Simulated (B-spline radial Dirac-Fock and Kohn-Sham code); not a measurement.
**Form factor and incoherent scattering function of Pa**

System: atomic protactinium, configuration [Rn] 5f2 7s2 7p1 (not the ground configuration).

The run's input, task.json:

```json
{"items": [{
  "Z": 91,
  "q": 0,
  "cfg": [[1, 0, 2], [2, 0, 2], [2, 1, 6], [3, 0, 2], [3, 1, 6], [3, 2, 10], [4, 0, 2], [4, 1, 6], [4, 2, 10], [4, 3, 14], [5, 0, 2], [5, 1, 6], [5, 2, 10], [5, 3, 2], [6, 0, 2], [6, 1, 6], [7, 0, 2], [7, 1, 1]],
  "A": 231,
  "rrms": 5.6995,
  "do": ["scatter"],
  "s": [0.0, 0.05, 0.1, 0.15, 0.2, 0.25, 0.3, 0.35, 0.4, 0.45, 0.5, 0.6, 0.7, 0.8, 0.9, 1.0, 1.1, 1.2, 1.4, 1.6, 1.8, 2.0, 2.5, 3.0, 3.5, 4.0, 5.0, 6.0],
  "pz": [0, 0.1, 0.2, 0.3, 0.4, 0.5, 0.6, 0.8, 1.0, 1.2, 1.4, 1.6, 1.8, 2.0, 2.5, 3.0, 4.0, 5.0, 7.0, 10.0, 15.0, 20.0, 30.0, 40.0, 60.0, 100.0],
  "hv_scatter": [1000, 2000, 5000, 8047.8, 10000, 20000, 30000, 200000]
}]}
```

Command: `python xray_run.py task.json out`

These are calculated numbers from an atomic code on a B-spline grid; the model is configuration-average Dirac-Fock orbitals. f₀ is the Fourier transform of the spherical electron density, S the Waller-Hartree incoherent function, and s = sin θ/λ.

```
s (Å⁻¹)      f₀       S
      0  91.000   0.000
   0.05  88.909   2.514
    0.1  84.765   6.185
   0.15  80.453   9.423
    0.2  76.154  12.439
   0.25  71.912  15.281
    0.3  67.873  18.003
   0.35  64.145  20.564
    0.4  60.749  22.901
   0.45  57.653  25.029
    0.5  54.807  27.016
    0.6  49.704  30.773
    0.7  45.241  34.312
    0.8  41.341  37.603
    0.9  37.937  40.630
      1  34.950  43.374
    1.1  32.292  45.820
    1.2  29.895  47.989
    1.4  25.716  51.701
    1.6  22.264  54.907
    1.8  19.517  57.819
      2  17.421  60.508
    2.5  14.175  66.366
      3  12.138  70.902
    3.5  10.310  74.224
      4   8.630  76.704
      5   6.241  80.256
      6   5.056  82.727
```

f₀ starts at the number of electrons, 91, and has fallen to half at s ≈ 0.69 Å⁻¹. The sum of ⟨r²⟩ over the electrons is 130.5 bohr². It fixes the forward electron scattering factor, f_e(0) = (a₀/3)Σ⟨r²⟩ = 23.012 Å.
